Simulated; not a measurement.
The fermium ion Fm4+, configuration [Rn] 5f(5/2: 6, 7/2: 4). All-electron calculation, Dirac Kohn-Sham, BLYP, spin-unpolarised, spherical densities, finite nucleus; Fermi nuclear charge, rms radius 5.89 fm (estimated from 0.836 A^(1/3) + 0.57 fm). Program: a radial shooting solver on a logarithmic mesh with Libxc functionals.

Spin-orbit splittings of the eigenvalues, e(l+1/2) - e(l-1/2), with zeta = 2 splitting/(2l+1) and mean radii in bohr:

shell,occ.,splitting (eV),zeta (eV),<r> j=l-1/2,<r> j=l+1/2
2p,6,5847,3898,0.03950,0.05089
3p,6,1376,917.6,0.1208,0.1412
3d,10,264.5,105.8,0.1211,0.1270
4p,6,373.7,249.1,0.2760,0.3148
4d,10,66.34,26.54,0.3084,0.3195
4f,14,18.43,5.265,0.3022,0.3075
5p,6,97.09,64.73,0.5837,0.6647
5d,10,14.44,5.776,0.7252,0.7525
5f,10,2.196,0.6275,1.015,1.042
6p,6,16.71,11.14,1.346,1.574

Time and hardware: the calculation behind this took 0.26 s of wall time on one thread (processor not recorded).
